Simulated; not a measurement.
Isolated molecules relaxed with PBE0-D4/def2-TZVP; ΔE leaves out vibrations. CBS: MP2 limit from def2 TZ/QZ plus the TZ coupled-cluster correction, frozen cores. This one scheme is used for every species. DFT in def2-TZVPP. B3LYP here is the variant with VWN-RPA as its local correlation; programs differ in this. HSE06 is defined as in plane-wave codes. Each species was taken in one conformer, which may not be the lowest.

`C[Si]N` + CH₃OH → `CO[Si]C` + NH₃  (ligand exchange at the Si–N bond)

| level | ΔE (kJ/mol) | difference from CCSD(T)/CBS |
| --- | --- | --- |
| LDA (SPW92) | -19.7 | 3.0 |
| PBE-D4 | -20.5 | 2.2 |
| revPBE-D4 | -21.1 | 1.6 |
| BLYP-D4 | -27.1 | -4.4 |
| r2SCAN-D4 | -21.9 | 0.8 |
| PBE0-D4 | -18.9 | 3.8 |
| B3LYP-D4 | -25.4 | -2.7 |
| r2SCANh-D4 | -21.3 | 1.4 |
| HSE06-D4 | -18.7 | 4.0 |
| BHLYP-D4 | -25.0 | -2.3 |
| CAM-B3LYP-D4 | -25.2 | -2.5 |
| ωB97X-V | -22.6 | 0.1 |
| ωB97M-V | -23.5 | -0.8 |
| B2PLYP | -23.1 | -0.4 |
| PBE-QIDH | -19.3 | 3.4 |
| PBE | -18.0 | 4.7 |
| revPBE | -16.3 | 6.4 |
| BLYP | -22.3 | 0.4 |
| r2SCAN | -21.1 | 1.6 |
| PBE0 | -16.6 | 6.1 |
| B3LYP | -21.4 | 1.3 |
| r2SCAN0 | -19.5 | 3.2 |
| CAM-B3LYP | -22.8 | -0.1 |
| LC-ωPBE | -18.4 | 4.3 |
| RPA@PBE/def2-TZVPP | -23.8 | -1.1 |
| HF/def2-SVP | -12.6 | 10.1 |
| MP2/def2-SVP | -14.9 | 7.8 |
| CCSD/def2-SVP | -14.8 | 7.9 |
| CCSD(T)/def2-SVP | -15.3 | 7.4 |
| HF/def2-TZVPP | -21.0 | 1.7 |
| MP2/def2-TZVPP | -23.4 | -0.7 |
| SCS-MP2/def2-TZVPP | -23.6 | -0.9 |
| CCSD/def2-TZVPP | -22.9 | -0.2 |
| CCSD(T)/def2-TZVPP | -23.5 | -0.8 |
| HF/def2-QZVPP | -21.6 | 1.1 |
| MP2/def2-QZVPP | -23.2 | -0.5 |
| SCS-MP2/def2-QZVPP | -23.1 | -0.4 |
| HF/CBS(def2) | -21.7 | 1.0 |
| MP2/CBS(def2) | -22.7 | 0.0 |
| CCSD/CBS(def2) | -22.1 | 0.6 |
| CCSD(T)/CBS | -22.7 | 0 |

Largest T1 diagnostic among the species: 0.014.

At CCSD(T), def2-SVP lies +7.4 kJ/mol from the extrapolated value and def2-TZVPP −0.8 kJ/mol. Leaving LDA and LC-ωPBE aside and taking each functional with its dispersion term where it has one, the values spread over 8.5 kJ/mol, from BLYP-D4 to HSE06-D4.

CCSD(T)/CBS has its own doubt, a few kJ/mol and more with outer-core shells, so smaller differences from it don't rank the levels.

Wall times of runs on species here (4 to 10 atoms): LC-wPBE/def2-TZVPP single point, 0.75 s; PBE0-D4/def2-TZVPP single point (4 runs), 0.46 to 3.5 s each; B3LYP-D4/def2-TZVPP single point (4 runs), 0.83 to 4.8 s each; HSE06-D4/def2-TZVPP single point (2 runs), 2.2 to 4.2 s each; CCSD(T)/def2-TZVPP single point (4 runs), 1.6 to 71 s each; CCSD(T)/def2-QZVPP single point (2 runs), 10 to 87 s each. They ran on 2 threads of AMD EPYC 7R13 (where recorded). Some hosts were shared with other jobs. The program was a development build.
